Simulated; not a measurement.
Gas-phase electronic energies from the program, PBE0-D4/def2-TZVP geometries. CCSD(T)/CBS is the MP2 limit (def2-TZVPP, def2-QZVPP) plus CCSD(T) − MP2 in def2-TZVPP, frozen cores. DFT in def2-TZVPP. def2 core potentials past Kr. For In outer-core shells are correlated without core-valence functions, which leaves a few kJ/mol of doubt a bond. One conformer a species, not always the lowest.

Reaction (ligand exchange at the In–O bond): `CC[O][InH][CH3]` + CH₃NH₂ → `C[NH][InH][CH3]` + `CCO`

`CC[O][InH][CH3]`:

```xyz
14

C    -1.710    0.911   -0.223
C    -1.373   -0.340    0.565
O    -0.371   -0.116    1.514
In    1.576   -0.088    1.056
C     1.985   -0.579   -0.988
H    -1.989    1.721    0.455
H    -2.541    0.733   -0.913
H    -0.849    1.243   -0.813
H    -2.272   -0.685    1.095
H    -1.106   -1.146   -0.140
H     2.491    0.312    2.440
H     1.138   -1.116   -1.416
H     2.884   -1.189   -1.073
H     2.138    0.340   -1.558
```

CH₃NH₂:

Z-matrix (Å, degrees):
```
C
N 1 1.453
H 1 1.092 2 109.4
H 1 1.100 2 115.4 3 -121.6
H 1 1.092 2 109.4 3 116.8
H 2 1.012 1 110.6 3 62.6
H 2 1.012 1 110.6 3 -179.3
```

`C[NH][InH][CH3]`:

```xyz
12

C     2.111   -0.641   -0.752
N     0.904    0.103   -0.491
In   -0.718   -0.481    0.558
C    -2.288    0.972    0.694
H     3.008   -0.155   -0.341
H     2.289   -0.800   -1.824
H     2.048   -1.631   -0.291
H     0.921    1.024   -0.902
H    -0.574   -2.074    1.185
H    -2.053    1.843    0.081
H    -2.415    1.294    1.729
H    -3.233    0.546    0.355
```

`CCO`:

```xyz
9

C     0.331   -0.723   -0.449
C     0.167    0.546    0.359
O    -1.089    1.163    0.163
H     1.330   -1.145   -0.310
H     0.183   -0.523   -1.512
H    -0.394   -1.483   -0.140
H     0.908    1.288    0.053
H     0.338    0.340    1.426
H    -1.774    0.536    0.411
```

Problem. Is it downhill or uphill in electronic energy at CCSD(T)/CBS, and by how much? (Best estimate.)

Solution. The program gave: Uphill: ΔE = +5.3 kcal/mol.

Problem. What do these levels give: B97M-V, r2SCANh-D4, r2SCAN0-D4, CAM-B3LYP-D4, ωB97X-V, PBE, PBE0, HF/def2-TZVPP, CCSD(T)/def2-TZVPP, MP2/def2-QZVPP, HF/CBS(def2), CCSD/CBS(def2)? (An estimate is asked.)

Solution. The calculation gave: B97M-V 7.0, r2SCANh-D4 5.7, r2SCAN0-D4 5.4, CAM-B3LYP-D4 5.7, ωB97X-V 5.6, PBE 4.9, PBE0 4.5, HF/def2-TZVPP 5.5, CCSD(T)/def2-TZVPP 5.0, MP2/def2-QZVPP 5.0, HF/CBS(def2) 5.6, CCSD/CBS(def2) 5.2 kcal/mol.

Largest T1 diagnostic among the species: 0.015.

Leaving LDA and LC-ωPBE aside and taking each functional with its dispersion term where it has one, the values, not all of them listed here, spread over 2.4 kcal/mol, from PBE-QIDH to B97M-V. LDA lies −1.2 kcal/mol from PBE without D4. The D4 term adds +0.8 kcal/mol with B3LYP and +0.5 kcal/mol with PBE0; it sums over pairs of atoms, weighted by their polarisabilities, and B3LYP, whose exchange is more repulsive, gets the larger term.

B3LYP here is the variant with VWN-RPA as its local correlation; programs differ in this.

Wall-clock times of runs on species here (7 to 14 atoms): PBE0-D4/def2-TZVPP single point (4 runs), 1.1 to 3.4 s each on 2 to 4 threads, plus one NVIDIA H100 GPU for one of the runs; B3LYP-D4/def2-TZVPP single point (4 runs), 1.5 to 4.9 s each on 2 to 4 threads, plus one NVIDIA H100 GPU for one of the runs; CAM-B3LYP-D4/def2-TZVPP single point (4 runs), 1.4 to 4 s each on 2 to 4 threads, plus one NVIDIA H100 GPU for one of the runs; B97M-V/def2-TZVPP single point (4 runs), 3.6 to 8.5 s each on 2 to 4 threads, plus one NVIDIA H100 GPU for one of the runs; CCSD(T)/def2-TZVPP single point (4 runs), 4.5 s to 3.8 min each on 2 to 4 threads, plus one NVIDIA H100 GPU for one of the runs; PBE0-D4/def2-TZVP vibrational analysis (4 runs), 25 s to 3.2 min each on 2 to 4 threads, plus one NVIDIA H100 GPU for one of the runs. They ran on AMD EPYC 7R13 or Intel Xeon Platinum 8375C (where recorded). Some hosts and some GPUs were shared, and the program was a development build.
